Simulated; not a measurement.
One start relaxed at several levels (unnamed code in def2-TZVP; correlated levels with the program's default frozen cores; PBE unrestricted, r2SCAN unrestricted, B3LYP (VWN5) unrestricted, PBE0 unrestricted, CCSD(T) unrestricted): GaH3, multiplicity 1.

```xyz
4

Ga    -0.0104    -0.0092    -0.0154
H      0.6659    -0.4329     1.3467
H     -0.3184     1.4959    -0.2498
H     -0.3372    -1.0538    -1.0815
```
Charge 0, spin multiplicity 1.

CCSD(T) started from a stationary point reached with PBE0/def2-TZVP. Bonds are judged by distance (1.2 times the sum of covalent radii, 1.32 for bridging hydrogen, 1.5 where pieces are held stiffly; atoms across a flat four-ring of two O, N, S or halogen bridges, and doubly bridged s-block atoms, are not joined).

```csv
level,first stationary point,lowering from it (kcal/mol),final structure,point group,Ga–H bonds (Å),lowest mode (cm⁻¹),"rough cost (core-s, shared machine)"
PBE,minimum,0.0,"same bonds, trigonal planar",D3h,1.577,704,20
r2SCAN,minimum,0.0,"same bonds, trigonal planar",D3h,1.561,730,30
B3LYP (VWN5),minimum,0.0,"same bonds, trigonal planar",D3h,1.571,720,30
PBE0,minimum,0.0,"same bonds, trigonal planar",D3h,1.568,724,40
CCSD(T),minimum,0.0,"same bonds, trigonal planar",D3h,1.566,725,400 (from a pre-relaxed start)
```

No other multiplicity that converged ends lower.
PBE, r2SCAN, B3LYP (VWN5), PBE0: At the end point <S²> = 0.00.
CCSD(T): At the end point <S²> of the reference = 0.00.
